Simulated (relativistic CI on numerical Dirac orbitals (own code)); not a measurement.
## What each ingredient does to the levels of Np⁶⁹⁺

Base calculation: Dirac-Coulomb-Breit CI, KLI orbitals optimised for each configuration, QED by a radiative potential, unscaled Slater integrals.

Configurations in the expansion (outside the closed core [Ne]): 3s2 3p6 3d6, 3s2 3p5 3d7, 3s2 3p4 3d8, 3s 3p6 3d7, 3p6 3d8, 3s 3p5 3d8, 3s2 3p6 3d5 4s, 3s2 3p6 3d5 4p, 3s2 3p4 3d7 4s, 3s2 3p6 3d5 4d, 3s2 3p4 3d7 4p, 3s2 3p5 3d6 4s, 3s2 3p6 3d5 4f, 3s2 3p4 3d7 4d, 3s2 3p5 3d6 4p, 3s 3p5 3d7 4s, 3s2 3p6 3d4 4s2, 3s2 3p5 3d6 4d, 3s 3p6 3d6 4s, 3s2 3p6 3d5 5s, 3p6 3d7 4s, 3s2 3p5 3d5 4s2, 3p6 3d7 4d, 3s 3p6 3d5 4s2. Levels of other configurations are missing.

The lowest level and the first level of each name with at least 55 % of one term (blank where a level has no safe partner in the second run):

```
            Level  Base (eV)  Shift (eV)
 3s2 3p6 3d6 3F_4      0.000       0.000
 3s2 3p6 3d6 3P_0     39.259      +2.031
 3s2 3p6 3d6 3H_6    208.024      -1.403
 3s2 3p6 3d6 3G_5    208.714      -1.021
 3s2 3p6 3d6 3P_1    243.357      +0.785
 3s2 3p6 3d6 3F_3    243.815      +0.543
 3s2 3p6 3d6 5D_2    403.626      -0.499
 3s2 3p6 3d6 5D_0    407.068      -0.311
 3s2 3p6 3d6 3H_5    415.545      -1.271
 3s2 3p6 3d6 1I_6    418.853      -1.616
 3s2 3p6 3d6 1S_0    504.746      +2.247
3s2 3p5 3d7 5G°_6    638.748      -1.639
3s2 3p5 3d7 3P°_0    654.388      -0.398
3s2 3p5 3d7 3F°_4    675.729      -1.046
3s2 3p5 3d7 5G°_5    846.327      -1.509
3s2 3p5 3d7 3I°_7    870.844      -1.720
```

At this charge energies of transitions that change n are usually good to better than 1 %, and those within a shell (Δn = 0) to a few per cent.

Q: One thing was changed in a second run, which moved the levels as shown. Which?
A. configuration mixing switched off
B. QED terms removed
C. Breit term removed

A: A. Configuration mixing switched off. Without mixing, levels that were pushed by configurations of the same parity and J return to their single-configuration places.

LS names give the leading component of a level, which can be under half, so a name can repeat, a term be missing and a line seem to break the LS rules.

Of two timed runs behind this, the shorter needed 12 s of wall time and the longer 13 s, on one thread (processor not recorded).
